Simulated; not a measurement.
Reactions of CH6BClGe (`B[CH](Cl)[GeH3]`).

Gas-phase electronic energies from the program, PBE0-D4/def2-TZVP geometries. CCSD(T)/CBS is the MP2 limit (def2-TZVPP, def2-QZVPP) plus CCSD(T) − MP2 in def2-TZVPP, frozen cores. This one scheme is used for every species. def2 core potentials past Kr. For Ge, I outer-core shells are correlated without core-valence functions, which leaves a few kJ/mol of doubt a bond. Scalar relativity is left out up to krypton. One conformer a species, not always the lowest. Close contacts that the SMILES don't draw, and that count in the energies: Cl···B 2.15 Å in `BC(F)Cl`.

Task: Order these by ΔE at CCSD(T)/CBS, lowest first. (Estimate.)
A. `B[CH](Cl)[GeH3]` + HI → `[GeH3][I]` + `BCCl`
B. `B[CH](Cl)[GeH3]` + `[SiH3][SiH2]N[SiH2]Cl` → `BN([SiH2][SiH3])[SiH2]Cl` + `Cl[CH2][GeH3]`
C. `B[CH](Cl)[GeH3]` + `F[SiH2][O][GeH3]` → `[BH2][GeH2][O][SiH2]F` + `Cl[CH2][GeH3]`
D. `B[CH](Cl)[GeH3]` + `F[SiH2]Cl` → `B[SiH](F)Cl` + `Cl[CH2][GeH3]`
E. `B[CH](Cl)[GeH3]` + `SS` → `S[S][GeH3]` + `BCCl`
F. `B[CH](Cl)[GeH3]` + H–F → `BC(F)Cl` + GeH₄
G. `B[CH](Cl)[GeH3]` + `OC(F)(F)F` → `FC(F)(F)[O][GeH3]` + `BCCl`
H. `B[CH](Cl)[GeH3]` + `[NH2][GeH2][F]` → `[F][GeH2][NH][GeH3]` + `BCCl`

Result: B (-100.3 kJ/mol), A (-79.7 kJ/mol), E (-43.0 kJ/mol), G (-29.4 kJ/mol), H (-5.7 kJ/mol), C (+35.6 kJ/mol), D (+47.1 kJ/mol), F (+82.5 kJ/mol).

Largest T1 diagnostic: 0.012, for `BN([SiH2][SiH3])[SiH2]Cl`.

Wall-clock times of runs on species here: PBE0-D4/def2-TZVP vibrational analysis (17 runs), 1.2 s to 6.3 min each. They ran on 2 to 4 threads of various AMD EPYC, Arm Neoverse and Intel Xeon processors (where recorded), plus one NVIDIA H100 GPU for one of the runs. Some shared hosts and GPUs; development build.
